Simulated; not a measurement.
Results of a calculation; reference values are marked as such.
Ir I, configuration [Xe] 4f14 5d7 6s2. Code: a radial shooting solver on a logarithmic mesh with Libxc functionals. Model: scalar-relativistic Kohn-Sham, r2SCAN, spin-polarised, spherical densities, finite nucleus; open shells are filled with parallel spins first (spin-orbit coupling, left out, can overturn this in heavy ions); meta-GGA in the generalised Kohn-Sham scheme; Fermi nuclear charge, rms radius 5.4032 fm.

Radial electron density D(r) = 4 pi r^2 rho(r):

```
   r/bohr * D(r) (the largest magnitude, 143, reaches the edge; | marks zero)
0.0007585 | *
 0.000883 |  *
 0.001028 |   *
 0.001197 |    *
 0.001404 |     *
 0.001635 |      *
 0.001903 |        *
 0.002216 |          *
 0.002579 |            *
 0.003003 |               *
 0.003496 |                  *
  0.00407 |                     *
 0.004738 |                         *
  0.00556 |                             *
 0.006472 |                                *
 0.007535 |                                   *
 0.008772 |                                      *
  0.01021 |                                       *
  0.01189 |                                        *
  0.01384 |                                       *
  0.01611 |                                      *
  0.01876 |                                    *
  0.02201 |                                   *
  0.02562 |                                    *
  0.02983 |                                      *
  0.03473 |                                           *
  0.04043 |                                                *
  0.04707 |                                                     *
  0.05479 |                                                      *
  0.06379 |                                                    *
  0.07426 |                                               *
  0.08714 |                                          *
   0.1014 |                                          *
   0.1181 |                                             *
   0.1375 |                                                 *
   0.1601 |                                                 *
   0.1863 |                                           *
   0.2169 |                                  *
   0.2525 |                           *
    0.294 |                          *
    0.345 |                              *
   0.4016 |                               *
   0.4676 |                            *
   0.5443 |                     *
   0.6337 |              *
   0.7377 |          *
   0.8588 |       *
   0.9998 |      *
    1.164 |     *
    1.366 |   *
     1.59 |  *
    1.851 | *
    2.155 |*
    2.509 |*
    2.921 |*
      3.4 *
    3.958 *
    4.608 *
    5.407 *
    6.295 *
    7.329 *
    8.532 *
    9.932 *
```

D(r) has 4 maxima, at r = 0.0117, 0.0539, 0.150, 0.392 bohr, and minima at 0.0225, 0.0967, 0.276 bohr, inside which lie 1.89, 11.06, 29.86 electrons.

The run behind this took 0.25 s (wall time) on one thread (processor not recorded).
